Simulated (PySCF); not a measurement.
H$_{4}$GaN, singlet, geometry from GFN2-xTB (such geometries of metal compounds can be far from the true shape).

Here is a job for PySCF.
```python
from pyscf import gto, scf, solvent

mol = gto.Mole()
mol.atom = '''
    Ga    0.004596   -0.168039   -0.338956
    H    -1.256037   -0.094667   -1.233012
    H     1.283526   -0.910334   -0.794204
    N    -0.017286    0.631965    1.274753
    H    -0.797141    1.143391    1.672280
    H     0.748167    0.647063    1.939292
'''
mol.basis = '6-31g*'
mol.charge = 0
mol.spin = 0
mol.verbose = 4
mol.build()

mf = scf.RHF(mol)
mf = mf.PCM()
mf.with_solvent.method = 'IEF-PCM'
mf.with_solvent.eps = 1.8819
mf.kernel()
mf.analyze()
```

Q: Give the total energy at the level HF/6-31G*, IEF-PCM(n-hexane) in PySCF.

A: -1979.7344 Eh

Q: Predict the nuclear repulsion energy from HF/6-31G*, IEF-PCM(n-hexane).

A: 108.9138 Eh

Q: Estimate the dipole moment that HF/6-31G*, IEF-PCM(n-hexane) returns for this input.

A: 1.08 D

Q: Estimate the HOMO-LUMO gap that HF/6-31G*, IEF-PCM(n-hexane) returns for this input.

A: 12.62 eV

Q: Give the HOMO energy at the level HF/6-31G*, IEF-PCM(n-hexane).

A: -10.59 eV

Q: Roughly what does it cost on one core?

A: about 11 core-seconds (a rough figure).
